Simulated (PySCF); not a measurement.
At₂: from constants to spectrum

RHF-CCSD(T) constants of At₂, ¹Σg⁺ (singlet), closed shell (PySCF, scalar-relativistic core potentials, basis sets At def2-TZVPP with ECP60; masses 209.9871 and 209.9871 u):

```
ωe              : 156.5 cm⁻¹
ωexe            : 0.294 cm⁻¹
Be              : 0.019652 cm⁻¹
αe              : 4.19e-05 cm⁻¹
D (centrifugal) : 1.24e-09 cm⁻¹
De to At + At   : 1.70 eV
```

Q: Estimate the standard entropy (1 bar) and heat capacity of the ideal gas at 500 K, rigid rotor with B0 and harmonic oscillator at the fundamental.

A: Translation (Sackur–Tetrode, M = 419.97 u): 194.9 J/(mol K). Rotation: q = kT/(σB0) = 8850 with σ = 2, 83.9. Vibration: x = hcν0/kT = 0.449, 15.05. S° = 293.9 J/(mol K); Cp = 7R/2 + 8.18 = 37.3 J/(mol K).

Correlated steps freeze 8 core orbitals. These are scalar-relativistic numbers at best; spin–orbit coupling would shift them, the dissociation energy most. Where the molecule has an RHF reference, its open-shell atoms are computed with UHF.
